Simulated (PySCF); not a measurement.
CH3BrOZn, singlet, geometry from GFN2-xTB (such geometries of metal compounds can be far from the true shape).

The PySCF input:
```python
from pyscf import gto, scf, dft, solvent

mol = gto.Mole()
mol.atom = '''
    Zn   -0.19957221    0.03805809   -0.64998505
    Br   -0.50967234    0.56280862    1.49439479
    O     1.10769182   -0.92706294   -1.24179631
    C     1.61039854   -1.44123338   -2.43837332
    H     1.88927849   -0.64981748   -3.14088319
    H     2.51023111   -2.00653113   -2.17487335
    H     0.90226299   -2.11979218   -2.92389907
'''
mol.basis = '6-31g'
mol.verbose = 4
mol.build()

mf = dft.RKS(mol)
mf.xc = 'b3lyp'
mf = mf.PCM()
mf.with_solvent.method = 'IEF-PCM'
mf.with_solvent.eps = 19.264
mf.with_solvent.vdw_scale = 1.0
mf.kernel()
```

Q: What number of basis functions does B3LYP/6-31G, IEF-PCM(2-propanol) (PySCF) give?

A: 78

Q: What nuclear repulsion energy does B3LYP/6-31G, IEF-PCM(2-propanol) give?

A: 478.1004 Eh

Q: What total energy does B3LYP/6-31G, IEF-PCM(2-propanol) give?

A: -4468.133188 Ha

Q: Estimate the dipole moment that B3LYP/6-31G, IEF-PCM(2-propanol) returns for this input.

A: 7.15 D

Q: Estimate the Mulliken (on the basis functions themselves) charges in atom order that B3LYP/6-31G, IEF-PCM(2-propanol) returns for this input.

A: Zn1 1.08, Br2 -0.54, O3 -0.79, C4 -0.13, H5 0.13, H6 0.13, H7 0.13
